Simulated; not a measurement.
The neodymium ion Nd8+, configuration [Kr] 4d10 4f2 5s2 5p2.

Calculated with a radial shooting solver on a logarithmic mesh with Libxc functionals: scalar-relativistic Kohn-Sham, LB94 model potential, spin-polarised, spherical densities, finite nucleus; open shells are filled with parallel spins first (spin-orbit coupling, left out, can overturn this in heavy ions); Fermi nuclear charge, rms radius 4.9123 fm.

Energy parts (eV):
kinetic: 279012.02
electron-nucleus: -629535.82
Hartree: 95031.69
(The LB94 potential has no energy functional, so no total or exchange-correlation energy is given.)

Orbitals (lengths in bohr, moments of r in powers of bohr; <r^-3> diverges for s and p1/2; r(max) is where P^2 peaks):
| orbital | occ. | eigenvalue (eV) | <r^4> | r(max) | <r^-3> |
|---|---|---|---|---|---|
| 1s up | 1 | -43706.92 | 1.516e-06 | 0.01509 | - |
| 1s down | 1 | -43706.92 | 1.516e-06 | 0.01509 | - |
| 2s up | 1 | -7194.754 | 0.0002465 | 0.08541 | - |
| 2s down | 1 | -7194.656 | 0.0002465 | 0.08541 | - |
| 2p up | 3 | -6451.690 | 0.0001812 | 0.06883 | 9085 |
| 2p down | 3 | -6451.520 | 0.0001813 | 0.06883 | 9085 |
| 3s up | 1 | -1672.673 | 0.009816 | 0.2438 | - |
| 3s down | 1 | -1672.657 | 0.009808 | 0.2438 | - |
| 3p up | 3 | -1437.639 | 0.01022 | 0.2388 | 1844 |
| 3p down | 3 | -1437.598 | 0.01021 | 0.2388 | 1844 |
| 3d up | 5 | -1110.337 | 0.008330 | 0.1958 | 252.6 |
| 3d down | 5 | -1110.297 | 0.008317 | 0.1958 | 252.6 |
| 4s up | 1 | -434.5158 | 0.2451 | 0.5636 | - |
| 4s down | 1 | -433.0272 | 0.2464 | 0.5637 | - |
| 4p up | 3 | -357.3534 | 0.3161 | 0.5879 | 407.1 |
| 4p down | 3 | -355.9921 | 0.3184 | 0.5883 | 405.8 |
| 4d up | 5 | -247.2402 | 0.4839 | 0.6145 | 47.07 |
| 4d down | 5 | -246.1081 | 0.4881 | 0.6154 | 46.82 |
| 5s up | 1 | -153.8012 | 5.134 | 1.238 | - |
| 5s down | 1 | -153.0368 | 5.038 | 1.232 | - |
| 5p up | 2 | -130.5292 | 7.503 | 1.354 | 87.78 |
| 5p down | 0 | -129.4713 | 7.386 | 1.346 | 90.18 |
| 4f up | 2 | -127.7523 | 1.303 | 0.6249 | 6.988 |
| 4f down | 0 | -126.8820 | 1.299 | 0.6275 | 6.958 |

The highest occupied level is 4f up at -127.75 eV. The configuration is held as typed, so some empty levels lie below it. For comparison, the ionisation energy in NIST's Atomic Spectra Database is 136 eV (theoretical). In exact Kohn-Sham theory the highest level is minus the ionisation energy, but local and semilocal functionals leave it too shallow, through self-interaction and a potential that decays too fast; potentials with the right tail come closer. The density falls to 0.001 e/bohr^3 at r = 2.72 bohr. The spin density at the nucleus is -3.677 e/bohr^3 (1s -0.931, 2s 1.217, 3s 0.062, 4s 2.166, 5s -6.192). Spin moment in Bohr magnetons: 4.

Time and hardware: the calculation behind this took 0.35 s of wall time on one thread (processor not recorded).
